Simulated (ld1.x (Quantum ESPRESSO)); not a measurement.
radium: TM pseudisation with revPBE, scalar-relativistic reference atom.

* Element: radium (Ra)
* Generator: ld1.x (Quantum ESPRESSO) 7.5
* Type: norm-conserving Troullier–Martins (Kleinman–Bylander form)
* Functional: revPBE
* Relativity: scalar-relativistic
* Frozen core: [Xe] 4f14 5d10
* Valence charge: 10
* Reference configuration: 6s2 6p6 6d0 7s1 7p0 (charge +1)
* Partial waves: 6s (bound): rc 2.60 bohr; 6d (bound, empty): rc 2.85 bohr; 6p (bound): rc 3.15 bohr
* Local potential: the p channel
* Core correction: a·sin(br)/r model core inside 1.30 bohr

Occupied shells without a wave of their own: 7s. They enter only through the test configuration that unscreens the potential, and ld1.x also counts them in the model core charge.

All-electron outer shells of the reference configuration (revPBE, scalar-relativistic, ld1.x):

```json
{"shell": "5d", "level (eV)": "-74.89", "outermost node (bohr)": "0.46", "outermost maximum (bohr)": "0.88"}
{"shell": "6s", "level (eV)": "-40.61", "outermost node (bohr)": "0.86", "outermost maximum (bohr)": "1.53"}
{"shell": "6p", "level (eV)": "-22.17", "outermost node (bohr)": "0.98", "outermost maximum (bohr)": "1.84"}
{"shell": "7s", "level (eV)": "-7.59", "outermost node (bohr)": "1.98", "outermost maximum (bohr)": "3.85"}
{"shell": "6d", "level (eV)": "-6.04", "outermost node (bohr)": "1.22", "outermost maximum (bohr)": "2.82"}
{"shell": "7p", "level (eV)": "-4.60", "outermost node (bohr)": "2.51", "outermost maximum (bohr)": "5.13"}
```

(1) Estimate the cutoffs (Ry, on a coarse ladder) from which the occupation-weighted sum of valence levels, in a spherical-Bessel basis at the reference potential, stays within 10 and 1 mRy of its value at 400 Ry.

(2) Does the potential have ghost states?

(3) Which valence shell sets the plane-wave cutoff?

Results:

(1) 15 Ry and 30 Ry.

(2) No extra level below or beside the all-electron valence levels (s, d, p, f tested).

(3) 6s: its level needs 25 Ry to come within 1 mRy, against 12 Ry for 6p.

Its largest configuration-test error is -3013 meV (6s2 6p6 6d0 7s0 7p0), which is poor. 2 of 7 tests not solved or not reliable. Not counted: 6s2 6p6 6d0 7s1 7p1 (solver errors, printed error -1.5 eV); 6s2 6p6 6d0 7s0 7p1 (solver errors, printed error -4.7 eV).

ld1.x takes every shell without a wave as core, so the model core holds the 7s electrons as well and exchange and correlation see them twice. This cancels in the reference configuration, but the file is broken for other ones, and its errors say nothing about a proper core correction.

The calculation behind this took 2.3 s on one thread (processor not recorded).
